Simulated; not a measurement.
All-electron atom: Md XCIX in [He] 2s1. Method: scalar-relativistic Kohn-Sham, LB94 model potential, spin-polarised, spherical densities, finite nucleus; open shells are filled with parallel spins first (spin-orbit coupling, left out, can overturn this in heavy ions); Fermi nuclear charge, rms radius 5.89 fm (estimated from 0.836 A^(1/3) + 0.57 fm); computed with a radial shooting solver on a logarithmic mesh with Libxc functionals.

Normalised radial functions P(r) = r R(r), r in bohr:

| r | 2s up |
|---|---|
| 0.000547 | 1.1235 |
| 0.0005973 | 1.1864 |
| 0.0006575 | 1.2580 |
| 0.0007179 | 1.3262 |
| 0.0007903 | 1.4036 |
| 0.000863 | 1.4770 |
| 0.0009499 | 1.5597 |
| 0.001037 | 1.6377 |
| 0.001142 | 1.7249 |
| 0.001247 | 1.8064 |
| 0.001373 | 1.8967 |
| 0.001499 | 1.9802 |
| 0.00165 | 2.0714 |
| 0.001802 | 2.1543 |
| 0.001983 | 2.2431 |
| 0.002165 | 2.3220 |
| 0.002384 | 2.4039 |
| 0.002603 | 2.4739 |
| 0.002865 | 2.5429 |
| 0.003129 | 2.5977 |
| 0.003444 | 2.6460 |
| 0.003791 | 2.6796 |
| 0.00414 | 2.6950 |
| 0.004557 | 2.6921 |
| 0.004976 | 2.6684 |
| 0.005477 | 2.6162 |
| 0.005981 | 2.5410 |
| 0.006584 | 2.4257 |
| 0.00719 | 2.2864 |
| 0.007914 | 2.0942 |
| 0.008642 | 1.8788 |
| 0.009513 | 1.5985 |
| 0.01039 | 1.2988 |
| 0.01143 | 0.9248 |
| 0.01249 | 0.5397 |
| 0.01374 | 0.0764 |
| 0.01501 | -0.3838 |
| 0.01652 | -0.9172 |
| 0.01804 | -1.4264 |
| 0.01986 | -1.9918 |
| 0.02169 | -2.5059 |
| 0.02387 | -3.0453 |
| 0.02628 | -3.5427 |
| 0.02869 | -3.9439 |
| 0.03158 | -4.3025 |
| 0.03449 | -4.5428 |
| 0.03796 | -4.6938 |
| 0.04146 | -4.7215 |
| 0.04563 | -4.6271 |
| 0.04983 | -4.4295 |
| 0.05485 | -4.1042 |
| 0.0599 | -3.7223 |
| 0.06593 | -3.2399 |
| 0.072 | -2.7640 |
| 0.07925 | -2.2392 |
| 0.08654 | -1.7794 |
| 0.09526 | -1.3257 |
| 0.104 | -0.9693 |
| 0.1145 | -0.6542 |
| 0.125 | -0.4333 |
| 0.1376 | -0.2600 |
| 0.1503 | -0.1531 |
| 0.1654 | -0.0799 |

2s up: eigenvalue -41671 eV, 1 radial node at r = 0.0140 bohr, <r> = 0.0478 bohr, 90 % of the charge inside 0.0747 bohr.

The calculation behind this took 0.06 s of wall time on one thread (processor not recorded).
